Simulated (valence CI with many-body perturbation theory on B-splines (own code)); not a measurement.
Results of a calculation; reference values are marked as such.
# From CI to CI+MBPT in Og LXXIX

Level of theory: valence CI with perturbative core correlation (CI+MBPT): four valence electrons over a frozen Dirac-Fock core [Kr], a basis of 9 s, 9 p, 10 d, 8 f, 5 g, 3 h, 1 i functions for each j, with the one-electron correlation potential Σ1, the two-electron term Σ2, the three-electron term Σ3, Breit, model QED; selected CI, second order for the rest (own B-spline code, finite nucleus).

The last digits are not significant, and no measured levels were compared; by estimate large intervals hold to a few tenths of a per cent, small ones and those within an open d or f shell to about a per cent. Only levels of the ground parity were solved; by the run's estimate the other parity begins above the list, which can be wrong where configurations are misplaced. The start configuration was taken from a lighter ion of the sequence.

Each rung adds one term. CI alone is the Dirac-Coulomb CI over the frozen core; QED comes last and gives the full result, which names the levels. Energies are above (4d3/2^4) J=0 on the same rung, in eV.

Levels are named by their leading jj configuration (3d3/2^4 stands for four electrons in 3d with j = 3/2), which in mixed levels can hold well under half, so a name can repeat and another be missing.

```csv
Level,CI alone
(4d3/2^3 4d5/2) J=1,200.24
(4d3/2^3 4d5/2) J=4,210.82
(4d3/2^3 4d5/2) J=2,213.56
(4d3/2^3 4d5/2) J=3,215.80
```

Task: What do these energies become with core correlation, Breit and QED?

Result: (4d3/2^3 4d5/2) J=1 198.66 (-1.584); (4d3/2^3 4d5/2) J=4 207.86 (-2.963); (4d3/2^3 4d5/2) J=2 211.22 (-2.339); (4d3/2^3 4d5/2) J=3 213.22 (-2.581).

Task: How does the ionisation energy move along the ladder, and which term matters most?

Result: CI alone 6499.0, + Σ1 6502.4, + Σ2 6505.8, + Σ3 6505.7, + Breit 6497.5, + QED 6497.8 eV. The largest step is Breit, -8.2 eV.

Run time: the run behind this took 85 s of wall time on one thread of Intel Xeon Platinum 8259CL (Skylake/Cascade Lake). The host was shared, so the time is rough.
